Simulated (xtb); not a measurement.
Cl2Pb, charge -1, doublet, at a GFN2-xTB geometry (such geometries of metal compounds can be far from the true shape) (a state made from the parent by changing its charge; the spin is typed, not shown lowest).

The xtb input:
```
$ xtb mol.xyz --gfn 2 --chrg -1 --uhf 1 --vomega --json

# file mol.xyz
3

Pb     0.00704312    -0.01025569     0.42593907
Cl     1.47900338     1.68337558    -1.01206530
Cl    -1.51297608    -1.63390696    -1.04246435
```

**Question.** What vertical ionisation energy (with the method's empirical shift) does GFN2-xTB (xtb) give?

**Answer.** 1.22 eV

**Question.** What vertical electron affinity (with the method's empirical shift) does GFN2-xTB give?

**Answer.** -5.00 eV
